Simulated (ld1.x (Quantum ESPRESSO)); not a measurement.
Building the ultrasoft potential for Bk (LDA (PZ), scalar-relativistic).

berkelium (Bk), ultrasoft, made with ld1.x (Quantum ESPRESSO) 7.5 (LDA (PZ), scalar-relativistic). Core [Xe] 4f14 5d10, reference 5f9 6s2 6p6 6d0 7s0 7p0 (charge +2). Waves: 6s (bound): rcut 1.80, rcutus 1.95 bohr; 7s (bound, empty): rcut 1.80, rcutus 1.95 bohr; 6p (bound): rcut 2.25, rcutus 3.00 bohr; 7p (bound, empty): rcut 2.25, rcutus 3.00 bohr; 6d (bound, empty): rcut 3.45, rcutus 4.15 bohr; 6d channel at -0.65 Ry: rcut 3.45, rcutus 4.15 bohr; 5f (bound): rcut 1.10, rcutus 1.50 bohr; 5f channel at 0.75 Ry: rcut 1.10, rcutus 1.50 bohr. Local part: all-electron potential smoothed inside 3.80 bohr (lloc = -1). Core correction: Bessel-smoothed model core inside 0.75 bohr. Augmentation charge: PSQ, radius 1.05 bohr.

Poles of the logarithmic derivatives, all-electron (AE) and pseudo (PS). s: poles at -0.9, 2.0 (AE) and -0.8, 2.3 (PS) Ry. p: poles at -2.8, -0.1, 3.1 (AE) and -2.8, -0.0, 3.6 (PS) Ry. d: poles at -0.9, 1.3, 4.8 (AE) and -0.9, 1.5 (PS) Ry. f: poles at 0.7, 3.3 (AE) and 0.7, 3.7 (PS) Ry. Test radius 4.51 bohr.

- Cutoffs needed: 90 Ry and 140 Ry (the cutoffs (Ry, on a coarse ladder) from which the occupation-weighted sum of valence levels, in a spherical-Bessel basis at the reference potential, stays within 10 and 1 mRy of its value at 400 Ry)
- Ghost test: no extra level below or beside the all-electron valence levels (s, p, d, f tested) (spherical-Bessel basis up to 400 Ry, 20 bohr box)
- Configuration tests: test run stopped at test 3 of 9 (negative rho), 1 before it not solved; not counted: 5f9 6s2 6p6 6d0 7s2 7p0 (solver errors, printed error -6.7 meV)
- Lowest eigenvalue of the overlap operator: 0.02 (d channel)
- Density cutoff estimated by the generator: 506 Ry

The run behind this needed 1.8 s on one thread (processor not recorded).
